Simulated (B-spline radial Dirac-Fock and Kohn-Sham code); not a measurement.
# X-ray emission lines of Fm³⁺

System: the Fm³⁺ ion, configuration [Rn] 5f11, inside a Watson sphere of charge -3 and radius 2.4 Å (a model of the Madelung potential; inside it an electron's potential energy is raised by 18.0 eV).

Input of the calculation (task.json; shells as n, l, electrons):

```json
{"items": [{
  "Z": 100,
  "q": 3,
  "cfg": [[1, 0, 2], [2, 0, 2], [2, 1, 6], [3, 0, 2], [3, 1, 6], [3, 2, 10], [4, 0, 2], [4, 1, 6], [4, 2, 10], [4, 3, 14], [5, 0, 2], [5, 1, 6], [5, 2, 10], [5, 3, 11], [6, 0, 2], [6, 1, 6]],
  "A": 257,
  "rrms": 5.8852,
  "watson": [-3, 2.4],
  "do": ["binding"]
}]}
```

Command: `python xray_run.py task.json out`

These are calculated numbers from a radial B-spline solver; the model is ΔSCF Dirac-Fock with Breit, self-energy and vacuum polarisation, finite nucleus, configuration average. A line energy is the difference of two single-hole energies; the list is a selection of electric-dipole transitions between resolved j subshells. Electron correlation is not included.

```csv
line,energy (keV),wavelength (Å)
Kβ2' (K-N3),140.535,0.088223
Kβ2'' (K-N2),140.160,0.088459
Kβ1 (K-M3),136.504,0.090829
Kβ3 (K-M2),135.134,0.091749
Kα1 (K-L3),121.053,0.10242
Kα2 (K-L2),115.278,0.10755
Lγ4 (L1-O3),27.307,0.45405
Lγ6 (L2-O4),26.488,0.46808
Lγ3 (L1-N3),26.200,0.47322
Lγ2 (L1-N2),25.825,0.48009
Lγ1 (L2-N4),25.569,0.48489
Lγ5 (L2-N1),24.682,0.50232
Lβ3 (L1-M3),22.169,0.55927
Lβ1 (L2-M4),21.886,0.56649
Lβ4 (L1-M2),20.799,0.59610
Lβ5 (L3-O5),20.727,0.59817
Lβ7 (L3-O1),20.409,0.60749
Lβ2 (L3-N5),19.861,0.62425
Lβ15 (L3-N4),19.795,0.62635
Lη (L2-M1),19.426,0.63824
Lβ6 (L3-N1),18.908,0.65574
Lα1 (L3-M5),16.372,0.75730
Lα2 (L3-M4),16.112,0.76953
Lℓ (L3-M1),13.651,0.90822
Mγ (M3-N5),4.4104,2.8112
Mζ1 (M5-N3),3.1100,3.9866
Mζ2 (M4-N2),2.9954,4.1392
```
